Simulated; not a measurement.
Computed with an electronic-structure code on PBE0-D4/def2-TZVP structures; ΔE is electronic, products minus reactants. CBS: MP2 limit from def2 TZ/QZ plus the TZ coupled-cluster correction, frozen cores. Double bonds are as drawn, so ΔE can hold a change between cis and trans. DFT in def2-TZVPP. For Se outer-core shells are correlated without core-valence functions, which leaves a few kJ/mol of doubt a bond. Scalar relativity is left out up to krypton. One conformer a species, not always the lowest.

Consider the redistribution: `CB/C=C/[SiH3]` + `B[Se]CF` → `CB[Se]CF` + `B/C=C/[SiH3]`.

Task: Is it downhill or uphill in electronic energy at CCSD(T)/CBS, and by how much? (Estimate.)

Result: Computed: Nearly level: ΔE = 0.0 kcal/mol.

Task: What do these levels give: PBE0-D4, ωB97X-V, PBE, HF/def2-TZVPP, HF/CBS(def2), MP2/CBS(def2)? (Estimate.)

Result: The calculation gave: PBE0-D4 0.2, ωB97X-V 0.0, PBE 0.3, HF/def2-TZVPP -1.0, HF/CBS(def2) -1.0, MP2/CBS(def2) -0.4 kcal/mol.

Largest T1 diagnostic among the species: 0.013.

Wall times of runs on species here (8 to 14 atoms): PBE0-D4/def2-TZVPP single point (4 runs), 3.7 to 6 s each; CCSD(T)/def2-TZVPP single point (4 runs), 2.5 to 7.1 min each. They ran on 2 to 4 threads of Arm Neoverse V1. The hosts were shared, and the program was a development build.
